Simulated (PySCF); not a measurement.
B(H)2(F)(OH2) (BFH4O), SMILES BF.O (of its parts, which are bonded in the computed structure), neutral, multiplicity 1. Atoms are numbered in the order given.

```xyz
7

B     -0.6712     0.3189     0.0000
H     -1.2755     0.2622     1.0416
H     -1.2755     0.2622    -1.0416
F      0.4224     1.1587     0.0000
O      0.0943    -1.2495     0.0000
H      0.6753    -1.2755     0.7746
H      0.6753    -1.2755    -0.7746
```
Charge 0, spin multiplicity 1.

Geometry optimised at r2SCAN-D4/def2-TZVP.

All values below come from HF/pcSseg-2 (PySCF).

GIAO shieldings, no solvent; atoms alike by connectivity are averaged. δ = σ(ref) − σ: ¹¹B against BF3 (σ = 104.0 ppm); ¹H against TMS (σ = 31.98 ppm); ¹⁹F against CFCl3 (σ = 237.3 ppm); ¹⁷O against H2O (σ = 326.0 ppm), references at their B3LYP-D3(BJ)/def2-TZVP geometries, non-relativistic.

| atoms | nucleus | count | δ (ppm) |
|---|---|---|---|
| B1 | ¹¹B | 1 | ___ |
| H6, H7 | ¹H | 2 | 4.15 |
| H2, H3 | ¹H | 2 | 3.53 |
| F4 | ¹⁹F | 1 | ___ |
| O5 | ¹⁷O | 1 | 48.3 |

**Question.** What belongs in the gaps? (The exact figures need the calculation; the answer reports its results.)

**Answer.** 
- B1, δ (ppm): 3.3
- F4, δ (ppm): -135.4
